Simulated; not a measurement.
A set of 12 reactions (ligand exchange), with CCSD(T)/CBS values in kJ/mol:

| reaction | ΔE |
| --- | --- |
| `CN([SiH2]F)[SiH](O)O` + `N[SiH2]F` → `O[SiH](O)N[SiH2]F` + `CN[SiH2]F` | -5.2 |
| `F[CH2][SnH2][Cl]` + H₂Se → `[Cl][SnH2][SeH]` + `CF` | -118.5 |
| `[CH3][AlH][O]BN` + HBr → `NBBr` + `[CH3][AlH][OH]` | 31.8 |
| `CC(C)=CBF` + `CCO` → `CCOBF` + `C=C(C)C` | -125.1 |
| `CB(S)O[SiH3]` + `[OH][In]([OH])[SH]` → `[OH][In]([SH])[O][SiH3]` + `CB(O)S` | -21.1 |
| `C[SiH2]SB(O)O` + HBr → `C[SiH2]Br` + `OB(O)S` | -29.3 |
| `BrC[SiH2]Br` + `C=N` → `C=N[SiH2]Br` + `CBr` | -35.6 |
| `B/C(N)=[CH]/[SnH3]` + `CC(C)N` → `BNC(C)C` + `N/C=[CH]/[SnH3]` | -131.3 |
| `[SiH3][O][GeH2][SH]` + `[CH3][Mg][OH]` → `[CH3][Mg][O][SiH3]` + `[OH][GeH2][SH]` | -24.2 |
| `[CH3][GeH2][C]#CF` + HCl → `[CH3][GeH2][Cl]` + `C#CF` | -51.3 |
| `O[Si](F)([SiH3])S` + `[OH][Al]([OH])[Cl]` → `[OH][Al]([Cl])[O][SiH3]` + `O[SiH](F)S` | -113.2 |
| `OCC[SiH2]O` + `[AsH3]` → `O[SiH2][AsH2]` + `CCO` | -18.3 |

Calculated with an electronic-structure code (gas phase, PBE0-D4/def2-TZVP geometries, no zero-point term in ΔE). CCSD(T)/CBS adds triple-zeta CCSD(T) − MP2 to the extrapolated MP2 energy (def2 sets, frozen cores). This one scheme is used for every species. Double bonds are as drawn, so ΔE can hold a change between cis and trans. Functionals use def2-TZVPP. B3LYP here is the variant with VWN-RPA as its local correlation; programs differ in this. Elements past krypton have def2 core potentials. For As, Br, Ge, In, Mg, Se, Sn outer-core shells are correlated without core-valence functions, which leaves a few kJ/mol of doubt a bond. Scalar relativity is left out up to krypton. Each species was taken in one conformer, which may not be the lowest.

Question: Give the mean, mean absolute and largest difference (level minus CCSD(T)/CBS, kJ/mol) for: PBE0-D4, ωB97X-V, B2PLYP, PBE, r2SCAN, PBE0, B3LYP, MP2/def2-TZVPP, SCS-MP2/def2-TZVPP, CCSD/def2-TZVPP, CCSD(T)/def2-TZVPP, SCS-MP2/def2-QZVPP, MP2/CBS(def2), CCSD/CBS(def2). (An estimate is asked.)

Answer: the program gave:
```
             level  mean  mean absolute  largest
           PBE0-D4   1.8            3.7     19.7
           ωB97X-V   0.7            3.0      6.5
            B2PLYP  -1.8            3.4     -7.3
               PBE   1.9            6.0     28.7
            r2SCAN  -0.1            2.7      7.7
              PBE0   0.0            4.4     17.3
             B3LYP  -2.4            5.0     -8.7
    MP2/def2-TZVPP  -0.5            2.8     -7.9
SCS-MP2/def2-TZVPP  -1.4            3.1    -13.5
   CCSD/def2-TZVPP   0.0            3.0      6.6
CCSD(T)/def2-TZVPP   1.3            2.5      7.6
SCS-MP2/def2-QZVPP  -2.2            2.5    -13.4
     MP2/CBS(def2)  -1.8            2.4     -7.1
    CCSD/CBS(def2)  -1.3            1.7     -4.7
```

The largest T1 diagnostic in the set is 0.016, for `[OH][In]([OH])[SH]` (customary mark 0.02).

CCSD(T)/CBS is a level of theory with its own doubt, and the functionals carry their triple-zeta basis error, so these figures describe this set and don't rank the functionals.

Wall-clock times of runs on species here (2 to 15 atoms): PBE0-D4/def2-TZVPP single point (46 runs), 0.2 to 15 s each on 2 to 4 threads, plus one NVIDIA H100 GPU for 4 of the runs; wB97X-V/def2-TZVPP single point (46 runs), 0.6 to 16 s each on 2 to 4 threads, plus one NVIDIA H100 GPU for 4 of the runs; CCSD(T)/def2-QZVPP single point (9 runs), 0.95 s to 2.5 min each on 2 threads, plus one NVIDIA H100 GPU for 3 of the runs; PBE0-D4/def2-TZVP relaxation (46 runs), 0.65 s to 3.1 min each on 2 to 4 threads, plus one NVIDIA H100 GPU for 4 of the runs; CCSD(T)/def2-TZVPP single point (46 runs), 0.25 s to 18 min each on 2 to 4 threads, plus one NVIDIA H100 GPU for 6 of the runs; PBE0-D4/def2-TZVP vibrational analysis (34 runs), 1.5 s to 3.2 min each on 2 to 4 threads. They ran on various AMD EPYC, Arm Neoverse and Intel Xeon processors (where recorded). Some hosts and some GPUs were shared, and the program was a development build.
